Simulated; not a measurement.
The input:
Input:
```yaml
crystal:
  periodic: [false, false, false]
  atoms:
    - {symbol: C, position_ang: [1.48255365, 0.65932309, -0.01655837]}
    - {symbol: C, position_ang: [-0.03154429, 0.78395239, 0.00248490]}
    - {symbol: S, position_ang: [-0.84471660, -0.82371473, 0.00823708]}
    - {symbol: H, position_ang: [-0.37104627, 1.31200621, 0.89543533]}
    - {symbol: H, position_ang: [-0.39297317, 1.31674827, -0.87896880]}
    - {symbol: H, position_ang: [1.93395512, 1.64948226, -0.01949031]}
    - {symbol: H, position_ang: [1.83064329, 0.11841436, 0.86042594]}
    - {symbol: H, position_ang: [1.80883038, 0.12313177, -0.90475459]}
basis:
  gaussian:
    orbitals: pcseg-1.json
magnetization: {spin_polarized: true, initial_magnetization: 1}
correlation: {method: mp2}
```
The basis file holds pcseg-1 in the JSON format of the Basis Set Exchange.

Question: Give the total energy at the level the program with MP2/pcseg-1.

Answer: -476.495751 Ha

Question: What SCF-reference <S^2> does MP2/pcseg-1 give?

Answer: 0.759

Question: What is the computed MP2 correlation energy (MP2/pcseg-1)?

Answer: -0.3934 Eh

Question: Give the number of basis functions at the level MP2/pcseg-1.

Answer: 71
